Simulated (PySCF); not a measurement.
Ionisation energy of Pu⁴⁸⁺ by level of theory

Pu⁴⁸⁺ [Kr] 4d10 (1S) → Pu⁴⁹⁺ [Kr] 4d9 (2D), as a difference of total energies. Calculation: PySCF 2.14, in an uncontracted even-tempered set (18 s from 6.1 bohr⁻², ratio 2.5; 14 p from 8 bohr⁻², ratio 2.5; 9 d from 8 bohr⁻², ratio 2.5; 4 f from 40 bohr⁻², ratio 2.7; 3 g from 59 bohr⁻², ratio 2.7); the spin-free X2C one-electron Hamiltonian (Gaussian nucleus). The calculations carry no spin-orbit coupling.

| method | ionisation energy (eV) |
| --- | --- |
| UHF | 2799.6 |
| PW91 | 2799.6 |
| TPSS | 2798.9 |

Breit and QED terms and the two-electron picture change are absent.

The reference lies between the lowest fine-structure levels, while these numbers refer to the centres of the terms.

For comparison: 2774 ± 4 eV (theoretical estimate listed by NIST; NIST Atomic Spectra Database, ionization energies).
